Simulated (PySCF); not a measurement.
A geometry optimisation, step by step.

Compound: C3H7ClSi2.
Bonds: Cl1–C2, C2–C3 (double), C3–C4, C4–Si5, Si5–Si6, C2–Si6. Hydrogens: H7 on C3; H8, H9 on C4; H10, H11 on Si5; H12, H13 on Si6.

Method: PBE0-D3(BJ)/def2-SVP geometry optimisation, gas phase in PySCF; density fitting, grid level 1; the optimiser is geomeTRIC in internal coordinates, started from a GFN2-xTB structure with every atom displaced at random (about 0.01 Å). The frame can shift and turn from step to step; on so coarse a grid that alone can change the energy by a few meV, and forces under 0.02 eV/Å are noise.

Step 0: E = -31476.9478 eV, largest atomic force 1.727 eV/Å
```
atom  x, y, z in Å  |  force x, y, z in eV/Å
Cl1     2.719   -1.412   -0.956   -0.446   0.277   0.156
C2      1.212   -0.643   -0.442    0.722   0.006  -0.099
C3      0.040   -1.272   -0.613    1.320   0.074   0.074
C4     -1.216   -0.682   -0.183   -1.671  -0.143   0.410
Si5    -1.023    1.047    0.598   -0.206  -0.374   0.364
Si6     1.272    1.085    0.357    0.179  -0.762  -0.126
H7      0.029   -2.256   -1.060   -0.001  -0.567  -0.294
H8     -1.891   -0.640   -1.057   -0.176   0.102   0.068
H9     -1.730   -1.374    0.533    0.158   0.346  -0.282
H10    -1.818    2.027   -0.136   -0.199   0.517  -0.429
H11    -1.583    1.036    1.977    0.124   0.004   0.202
H12     2.135    1.029    1.557    0.051   0.071   0.294
H13     1.858    2.038   -0.587    0.145   0.448  -0.338
```

Step 1: E = -31477.0686 eV, largest atomic force 0.276 eV/Å
```
atom  x, y, z in Å  |  force x, y, z in eV/Å
Cl1     2.567   -0.848   -0.224    0.127  -0.080  -0.021
C2      1.103   -0.128    0.371   -0.024   0.082   0.018
C3     -0.072   -0.769    0.248   -0.197   0.030   0.018
C4     -1.388   -0.195    0.715    0.259  -0.072  -0.059
Si5    -1.145    1.541    1.483    0.024   0.099  -0.003
Si6     1.170    1.581    1.171   -0.047   0.017  -0.045
H7     -0.091   -1.764   -0.220    0.013   0.053   0.007
H8     -2.095   -0.152   -0.130   -0.026   0.005  -0.013
H9     -1.843   -0.879    1.449   -0.073  -0.036   0.056
H10    -1.892    2.592    0.722   -0.007  -0.036   0.036
H11    -1.566    1.579    2.916   -0.044  -0.001  -0.007
H12     2.005    1.588    2.409    0.017  -0.030  -0.008
H13     1.715    2.602    0.223   -0.021  -0.031   0.020
```

Step 2: E = -31477.0715 eV, largest atomic force 0.110 eV/Å
```
atom  x, y, z in Å  |  force x, y, z in eV/Å
Cl1     2.578   -0.855   -0.211   -0.013  -0.016   0.002
C2      1.106   -0.127    0.368   -0.005   0.041   0.022
C3     -0.072   -0.764    0.245   -0.047  -0.016  -0.006
C4     -1.383   -0.195    0.717    0.101  -0.038  -0.020
Si5    -1.147    1.544    1.485    0.026   0.032   0.013
Si6     1.168    1.582    1.167   -0.011  -0.006  -0.002
H7     -0.090   -1.756   -0.225    0.007  -0.005  -0.002
H8     -2.093   -0.149   -0.128   -0.017   0.002   0.005
H9     -1.844   -0.879    1.452   -0.009   0.011  -0.008
H10    -1.900    2.589    0.728   -0.013  -0.005   0.008
H11    -1.576    1.577    2.916   -0.020   0.003  -0.007
H12     2.009    1.581    2.401    0.009  -0.008  -0.003
H13     1.711    2.601    0.219   -0.009   0.004  -0.001
```

Step 3: E = -31477.0718 eV, largest atomic force 0.070 eV/Å
```
atom  x, y, z in Å  |  force x, y, z in eV/Å
Cl1     2.574   -0.865   -0.205    0.012   0.029   0.007
C2      1.106   -0.123    0.369    0.024  -0.061  -0.027
C3     -0.070   -0.765    0.243   -0.019   0.052   0.029
C4     -1.377   -0.195    0.716   -0.022  -0.016  -0.011
Si5    -1.146    1.546    1.487    0.010  -0.020   0.005
Si6     1.167    1.586    1.166    0.012  -0.015   0.013
H7     -0.086   -1.756   -0.228    0.004  -0.006   0.004
H8     -2.089   -0.148   -0.127   -0.010   0.004   0.010
H9     -1.840   -0.878    1.450    0.003   0.013  -0.011
H10    -1.906    2.587    0.731   -0.007   0.006  -0.005
H11    -1.584    1.575    2.915   -0.004   0.002  -0.003
H12     2.013    1.579    2.397    0.001   0.003  -0.004
H13     1.706    2.605    0.218   -0.004   0.010  -0.006
```

Step 4: E = -31477.0721 eV, largest atomic force under 0.02 eV/Å
```
atom  x, y, z in Å  |  force x, y, z in eV/Å
Cl1     2.579   -0.859   -0.204   -0.011   0.006   0.005
C2      1.107   -0.125    0.369    0.003  -0.006  -0.004
C3     -0.070   -0.764    0.244    0.009   0.001  -0.003
C4     -1.378   -0.195    0.715   -0.008   0.003  -0.006
Si5    -1.146    1.545    1.487    0.006  -0.006   0.002
Si6     1.167    1.584    1.166    0.007  -0.004   0.008
H7     -0.086   -1.757   -0.226    0.002  -0.004   0.002
H8     -2.091   -0.147   -0.127    0.000   0.001   0.003
H9     -1.842   -0.877    1.449   -0.001  -0.002   0.001
H10    -1.907    2.586    0.731   -0.001   0.002  -0.002
H11    -1.586    1.574    2.915   -0.004   0.001  -0.001
H12     2.015    1.578    2.396    0.001   0.003  -0.002
H13     1.704    2.605    0.218   -0.004   0.003  -0.002
```

Q: Summarise the path.

A: The energy falls by 0.1243 eV from step 0 to step 4; nine tenths of that is first reached at step 1. It falls at every step. The largest force goes from 1.727 to under 0.02 eV/Å. Among the bonds C3–C4 changes most, from 1.453 to 1.503 Å; the atoms move by 0.047 Å rms after alignment.

What follows is the cost of the whole optimisation. Hardware: an Intel Xeon 6975P-C with one thread, no GPU, on a shared host. Cost: 24 s wall, 0.52 GiB resident at most.
